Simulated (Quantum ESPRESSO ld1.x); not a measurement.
The protactinium ion Pa3+, configuration [Rn] 5f2.

All-electron calculation, scalar-relativistic Kohn-Sham, LDA (Slater exchange, Perdew-Zunger correlation), spin-polarised, spherical densities, point nucleus; open shells are filled with parallel spins first. Program: ld1.x of Quantum ESPRESSO 7.5.

Energy parts (hartree):
part                      energy
total                 -27190.930
kinetic                31865.815
electron-nucleus      -68680.346
Hartree                10072.163
exchange-correlation    -448.563

Orbitals (lengths in bohr, moments of r in powers of bohr; r(max) is where P^2 peaks):
| orbital | occ. | eigenvalue (hartree) | <1/r> | r(max) |
|---|---|---|---|---|
| 1s up | 1 | -4152.41 | 120.6 | 0.0083 |
| 1s down | 1 | -4152.41 | 120.6 | 0.0083 |
| 2s up | 1 | -773.857 | 28.39 | 0.049 |
| 2s down | 1 | -773.857 | 28.39 | 0.049 |
| 2p up | 3 | -645.287 | 23.81 | 0.042 |
| 2p down | 3 | -645.287 | 23.81 | 0.042 |
| 3s up | 1 | -195.228 | 10.47 | 0.139 |
| 3s down | 1 | -195.223 | 10.47 | 0.139 |
| 3p up | 3 | -159.460 | 9.177 | 0.141 |
| 3p down | 3 | -159.454 | 9.178 | 0.141 |
| 3d up | 5 | -127.958 | 8.529 | 0.116 |
| 3d down | 5 | -127.953 | 8.529 | 0.116 |
| 4s up | 1 | -49.9536 | 4.564 | 0.309 |
| 4s down | 1 | -49.9493 | 4.564 | 0.309 |
| 4p up | 3 | -38.2684 | 4.021 | 0.329 |
| 4p down | 3 | -38.2645 | 4.021 | 0.329 |
| 4d up | 5 | -26.3571 | 3.632 | 0.335 |
| 4d down | 5 | -26.3528 | 3.632 | 0.335 |
| 4f up | 7 | -13.6574 | 3.287 | 0.290 |
| 4f down | 7 | -13.6513 | 3.287 | 0.290 |
| 5s up | 1 | -11.6623 | 2.049 | 0.645 |
| 5s down | 1 | -11.6421 | 2.051 | 0.645 |
| 5p up | 3 | -8.06862 | 1.767 | 0.715 |
| 5p down | 3 | -8.04228 | 1.769 | 0.715 |
| 5d up | 5 | -4.25986 | 1.457 | 0.813 |
| 5d down | 5 | -4.22652 | 1.459 | 0.813 |
| 5f up | 2 | -0.91644 | 0.8933 | 1.11 |
| 5f down | 0 | -0.88107 | 0.8876 | 1.11 |
| 6s up | 1 | -2.52329 | 0.8780 | 1.38 |
| 6s down | 1 | -2.48611 | 0.8756 | 1.38 |
| 6p up | 3 | -1.64804 | 0.7087 | 1.64 |
| 6p down | 3 | -1.61778 | 0.7044 | 1.64 |

The highest occupied level is 5f up at -24.938 eV. For comparison, the ionisation energy in NIST's Atomic Spectra Database is 30.9 eV (semi-empirical). In exact Kohn-Sham theory the highest level is minus the ionisation energy, but local and semilocal functionals leave it too shallow, through self-interaction and a potential that decays too fast; potentials with the right tail come closer. The density falls to 0.001 e/bohr^3 at r = 3.63 bohr.

Beside tabulated values, note that scalar-relativistic runs lack spin-orbit coupling.

Timing: the calculation behind this took 1.3 s of wall time on one thread (processor not recorded).
